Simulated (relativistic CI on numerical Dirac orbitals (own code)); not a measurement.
## Slater and spin-orbit integrals, Pa IX

Calculated at this level of theory: Dirac-Coulomb-Breit CI, orbitals from a KLI potential per configuration, model QED, unscaled Slater integrals (own radial code, finite nucleus).

Slater integrals F^k, G^k are unscaled and averaged over j, outside the closed core [Xe] 4f14 5d10; ζ comes from projecting the Hamiltonian with its Breit term on Σ l·s of the shell.

- 6s²6p³: F^2(6p,6p) = 66887, ζ(6p) = 61655 cm⁻¹; <r>(6p) = 1.619, <r^2>(6p) = 2.911 (bohr units).
- 6s²6p²5f: F^2(6p,6p) = 66468, ζ(6p) = 60373, F^2(6p,5f) = 63164, G^2(6p,5f) = 41642, G^4(6p,5f) = 31575, ζ(5f) = 1741.4 cm⁻¹; <r>(6p) = 1.629, <r^2>(6p) = 2.95, <r>(5f) = 1.243, <r^2>(5f) = 1.786 (bohr units).
- 6s6p⁴: F^2(6p,6p) = 66970, G^1(6s,6p) = 83172, ζ(6p) = 61014 cm⁻¹; <r>(6s) = 1.408, <r^2>(6s) = 2.2, <r>(6p) = 1.616, <r^2>(6p) = 2.903 (bohr units).

Averages of the first 10 configurations, taken without configuration mixing, which lowers the lowest level and can move excited configurations by several eV; other configurations of the list can lie among them:

```csv
Configuration,Parity,States,Average energy above the lowest level (eV)
6s²6p³,odd,20,12.3
6s²6p²5f,odd,210,27.8
6s6p⁴,even,30,41.1
6s²6p²6d,even,150,45.3
6p⁵,odd,6,72.9
6s²6p5f6d,even,840,60.4
6s6p³6d,odd,400,73.1
6s²6p²6f,odd,210,74.0
6s²6p²7s,even,30,55.2
6s6p³5f,even,560,55.0
```

The run behind this took 3.7 s on one thread of Intel Xeon Platinum 8375C (Ice Lake). The host was shared with other jobs, which can slow a run.
